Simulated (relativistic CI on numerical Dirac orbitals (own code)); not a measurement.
Sensitivity of the levels of U³⁸⁺ to α

Method of calculation: Dirac-Coulomb-Breit CI, KLI orbitals optimised for each configuration, derivatives by finite differences, unscaled Slater integrals, QED left out (own radial code, finite nucleus).

Configuration list (outside the closed core [Ar] 3d10 4p6 4d10): 4s2.4f8, 4s.4f9, 4f10. Levels of other configurations are missing.

With x = (α/α₀)² − 1 an excitation energy changes as ω = ω₀ + qx; K = 2q/ω₀ is the relative enhancement. Terms are leading LS components, so labels can repeat.

Lowest level 4s2.4f8 7F_6.

| Level | ω₀ (cm⁻¹) | q (cm⁻¹) |
| --- | --- | --- |
| 4s2.4f8 5D_4 | 15629.7 | -9326 |
| 4s2.4f8 3P_2 | 49820.7 | 6094 |
| 4s2.4f8 7F_5 | 64696.2 | 91320 |
| 4s2.4f8 7F_3 | 78652.1 | 90350 |
| 4s2.4f8 7F_6 | 82684.4 | 57310 |
| 4s2.4f8 5D_0 | 83133.4 | 49270 |
| 4s2.4f8 7F_1 | 97274.2 | 102200 |
| 4s2.4f8 3H_4 | 108643.5 | 66320 |
| 4s2.4f8 5L_10 | 112909.2 | 64790 |
| 4s2.4f8 3I_7 | 118675.5 | 65420 |
| 4s2.4f8 3K_8 | 131517.6 | 68970 |
| 4s2.4f8 5H_5 | 132639.5 | 76910 |
| 4s2.4f8 5L_9 | 137787.9 | 73040 |

At this charge energies of transitions that change n are usually good to better than 1 %, and those within a shell (Δn = 0) to a few per cent. Terms inside the open d or f shell come out too wide with unscaled integrals, by 10 to 20 % near the neutral atom and by less at high charge.

(1) Which transition from the lowest level has the largest |K|?

Answers

(1) 4s2.4f8 7F_5 at 64696.2 cm⁻¹, K = 2.82.
